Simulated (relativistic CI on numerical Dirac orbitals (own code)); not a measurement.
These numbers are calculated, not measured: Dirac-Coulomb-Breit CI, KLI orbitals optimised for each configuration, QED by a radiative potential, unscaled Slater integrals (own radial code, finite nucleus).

The strongest absorption lines from the ground level of an ion, among the configurations computed and to levels below about 34400 eV (vacuum wavelength in Å, gf): 0.4352 (0.22), 0.5448 (0.14), 0.5449 (0.17), 0.5515 (0.95), 0.5841 (0.11), 0.5864 (0.38), 2.1365 (0.31), 2.1370 (0.59).

Which ion is it?
A. Db¹⁰⁰⁺
B. Bk⁹²⁺
C. Bk⁹⁰⁺
D. Nh¹⁰⁸⁺

B. Bk⁹²⁺ has 5 electrons and the ground level 2s2 2p 2P°_1/2; the strongest line goes to 2s2 3d 2D_3/2. The pattern of lines fixes the number of electrons, and along that sequence the line energies rise steadily with the charge (about as its square where n changes within one kind of shell, about linearly where n is kept but much faster in heavy ions where fine structure, which grows about as Z⁴, sets the gap, and irregularly where shells cross), which fixes Z. Configurations outside the model, such as inner-shell arrays, can give stronger lines. At this charge energies of transitions that change n are usually good to better than 1 %, and those within a shell (Δn = 0) to a few per cent.

LS names give the leading component of a level, which can be under half, so a name can repeat, a term be missing and a line seem to break the LS rules.

Timing: the calculation behind this took 0.54 s on one thread (processor not recorded).
